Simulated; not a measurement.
System: C3H4N2, charge 0, singlet. C3H4N2 (SMILES c1c[nH]cn1).
B3LYP-D3(BJ)/def2-TZVP minimum from the program:
```
N
H 1 1.0051
C 1 1.3628 2 126.48
N 3 1.3104 1 111.39 2 -180.00
C 4 1.3752 3 105.67 1 0.00
C 5 1.3677 4 110.44 3 0.00
H 6 1.0754 5 132.55 4 180.00
H 5 1.0771 6 128.01 7 0.00
H 3 1.0780 4 126.10 5 -180.00
```

Total energies in cc-pVDZ, 26 correlated electrons, 5 frozen orbitals. UHF or UKS for unpaired electrons; spin-orbit terms are left out. Cores are frozen in correlated methods. No relativity.

| method | program | energy (Eh) | minus CCSDT(Q) (mEh) |
|---|---|---|---|
| HF | unnamed code | -224.83539 | 777.27 |
| MP2 | unnamed code | -225.55581 | 56.85 |
| CCSD | unnamed code | -225.57960 | 33.07 |
| CCSD(T) | unnamed code | -225.60991 | 2.76 |
| CCSDT(Q) | unnamed code | -225.61266 | 0.00 |

Rough core times of the program's runs on a shared machine: CCSD(T) under 20 s, CCSDT(Q) 40 min.
